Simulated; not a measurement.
Reactions of FH₄N₂OTa (`[NH2][Ta]([NH2])(=[O])[F]`).

Calculated with an electronic-structure code (gas phase, PBE0-D4/def2-TZVP geometries, no zero-point term in ΔE). CCSD(T)/CBS is the MP2 limit (def2-TZVPP, def2-QZVPP) plus CCSD(T) − MP2 in def2-TZVPP, frozen cores. This one scheme is used for every species. def2 core potentials past Kr. For Ta outer-core shells are correlated without core-valence functions, which leaves a few kJ/mol of doubt a bond. One conformer a species, not always the lowest.

```json
{"reaction": "`[NH2][Ta]([NH2])(=[O])[F]` + `OCBF` → `[NH2][Ta](=[O])([OH])[F]` + `NCBF`", "HF/CBS(def2) (kJ/mol)": "-69", "MP2/CBS(def2) (kJ/mol)": "-67", "CCSD(T)/CBS(def2) (kJ/mol)": "-64"}
{"reaction": "`[NH2][Ta]([NH2])(=[O])[F]` + `CSC(C)N` → `[NH2][Ta]([NH2])([NH2])=[O]` + `CSC(C)F`", "HF/CBS(def2) (kJ/mol)": "105", "MP2/CBS(def2) (kJ/mol)": "111", "CCSD(T)/CBS(def2) (kJ/mol)": "106"}
{"reaction": "`[NH2][Ta]([NH2])(=[O])[F]` + `BO[SiH2]C` → `[CH3][Ta]([NH2])(=[O])[F]` + `BO[SiH2]N`", "HF/CBS(def2) (kJ/mol)": "35", "MP2/CBS(def2) (kJ/mol)": "35", "CCSD(T)/CBS(def2) (kJ/mol)": "36"}
{"reaction": "`[NH2][Ta]([NH2])(=[O])[F]` + `C=C(N)O` → `[NH2][Ta](=[O])([OH])[F]` + `C=C(N)N`", "HF/CBS(def2) (kJ/mol)": "-63", "MP2/CBS(def2) (kJ/mol)": "-64", "CCSD(T)/CBS(def2) (kJ/mol)": "-61"}
```

Largest T1 diagnostic: 0.020, for `[NH2][Ta](=[O])([OH])[F]`.

Wall times of runs on species here (8 to 14 atoms): PBE0-D4/def2-TZVPP single point (12 runs), 1.4 to 4.3 s each on 2 to 4 threads; CCSD(T)/def2-TZVPP single point (12 runs), 1.6 s to 7.4 min each on 2 to 4 threads, plus one NVIDIA H100 GPU for 2 of the runs. They ran on various AMD EPYC, Arm Neoverse and Intel Xeon processors (where recorded). Some hosts and some GPUs were shared, so the times are rough. The program was a development build.
